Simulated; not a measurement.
All values below come from an electronic-structure code with r2SCAN-D4/def2-TZVP // r2SCAN-D4/def2-SVP. Isolated molecules, 0 K electronic values unless said otherwise. One relaxed conformer stands for a flexible species; it need not be the lowest.

Reference species: CpCr(C7H7) (neutral, multiplicity 1).

HOMO–LUMO gap: 2.09 eV
HOMO: -3.31 eV
charge on the central atom (Mulliken): 0.41 e
mean distance from the central atom to its bonded neighbours: 2.156 Å

After one change: the HOMO–LUMO gap falls by 0.16 eV; the HOMO decreases by 1.18 eV; the charge on the central atom (Mulliken) rises by 0.36 e; the mean distance from the central atom to its bonded neighbours increases by 0.093 Å.

What was changed between the two runs? The new species is one of these.
A. CpCo(C4H4)
B. CpSc(cot)
C. CpY(cot)
D. CpTi(C7H7) (troticene)

D, CpTi(C7H7) (troticene)
